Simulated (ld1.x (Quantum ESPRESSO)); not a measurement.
**neptunium (Np): one change to an RRKJ potential, before and after**

ld1.x (Quantum ESPRESSO) 7.5 input, shortened:

```
&input
   title='Np', zed=93., rel=1, dft='PBESOL', iswitch=3,
   config='[Rn] 5f4 6d1 7s0 7p0'
 /
 &inputp
   pseudotype=2, tm=.false., rho0=0.001, lloc=0,
   nlcc=.true., rcore=0.95
 /
4
6P  2  1   6.00   0.00  2.35  2.35  0.0
6D  3  2   1.00   0.00  3.00  3.00  0.0
5F  4  3   4.00   0.00  1.50  1.50  0.0
6S  1  0   2.00   0.00  2.45  2.45  0.0
 &test
   configts(1)='5f4 6s2 6p6 6d1 7s0 7p0'
 /
```

Change: core correction a·sin(br)/r model core inside 0.66 bohr.

Cutoffs: the cutoffs (Ry, on a coarse ladder) from which the occupation-weighted sum of valence levels, in a spherical-Bessel basis at the reference potential, stays within 10 and 1 mRy of its value at 400 Ry; they do not see the model core or the augmentation charge, which bear on the density cutoff. Errors are all-electron minus pseudo energies relative to the spin-unpolarised reference configuration.

Task: Predict the effect on cutoff, ghosts and configuration errors.

Result: The potential gets neither clearly harder nor softer (90 Ry and 100 Ry → 90 Ry and 100 Ry); the errors of the 7 common tests hardly move; neither file shows a bound ghost at the reference potential, the only one tested. A model core, the more so a compact one, raises the density cutoff, which this test does not measure.

```tsv
quantity	base	changed
cutoff, loose	90 Ry	90 Ry
cutoff, tight	100 Ry	100 Ry
bound ghosts	none	none
error for 5f4 6s2 6p6 6d1 7s2 7p0, meV [ΔE -19.09 eV]	+4230	+4228
error for 5f4 6s2 6p6 6d1 7s1 7p0, meV [ΔE -12.24 eV]	+2702	+2701
error for 5f4 6s2 6p6 6d0 7s0 7p0, meV [ΔE 18.32 eV]	-7.6	-7.6
error for 5f4 6s2 6p6 6d1 7s0 7p1, meV [ΔE -8.07 eV]	+189	+189
error for 5f3 6s2 6p6 6d2 7s1 7p0, meV [ΔE -8.52 eV]	+3496	+3495
error for 5f5 6s2 6p6 6d0 7s1 7p0, meV [ΔE -13.77 eV]	+2102	+2101
error for 5f4 6s1 6p6 6d1 7s2 7p0, meV [ΔE 35.98 eV]	+6783	+6782
s: phases at 3.23 bohr within 0.05 rad from the reference energy up to (Ry; the scan ends near 5)	-2.3	-2.3
p: phases at 3.23 bohr within 0.05 rad from the reference energy up to (Ry; the scan ends near 5)	-1.0	-1.0
d: phases at 3.23 bohr within 0.05 rad from the reference energy up to (Ry; the scan ends near 5)	1.0	1.0
f: phases at 3.23 bohr within 0.05 rad from the reference energy up to (Ry; the scan ends near 5)	-0.2	-0.2
```

Base: These tests converged, but a pseudo level misses the all-electron one widely, so the file describes the atom poorly there or has found another state: 5f4 6s2 6p6 6d1 7s2 7p0: 5f by 2.1 eV (a node warning on the way); 5f4 6s2 6p6 6d1 7s1 7p0: 7s by 2.0 eV; 5f4 6s2 6p6 6d0 7s0 7p0: empty 7s by 4.4 eV; 5f4 6s2 6p6 6d1 7s0 7p1: empty 7s by 2.9 eV; 5f3 6s2 6p6 6d2 7s1 7p0: 7s by 2.7 eV; 5f4 6s1 6p6 6d1 7s2 7p0: 5f by 3.0 eV. Changed file: These tests converged, but a pseudo level misses the all-electron one widely, so the file describes the atom poorly there or has found another state: 5f4 6s2 6p6 6d1 7s2 7p0: 5f by 2.1 eV (a node warning on the way); 5f4 6s2 6p6 6d1 7s1 7p0: 7s by 2.0 eV; 5f4 6s2 6p6 6d0 7s0 7p0: empty 7s by 4.4 eV; 5f4 6s2 6p6 6d1 7s0 7p1: empty 7s by 2.9 eV; 5f3 6s2 6p6 6d2 7s1 7p0: 7s by 2.7 eV; 5f4 6s1 6p6 6d1 7s2 7p0: 5f by 3.0 eV.

The phases are scanned on a grid, which can step over a narrow ghost, so a range of agreement may be shorter than given.

Cost: two timed runs behind this took 2.6 s of wall time each, on one thread (processor not recorded).
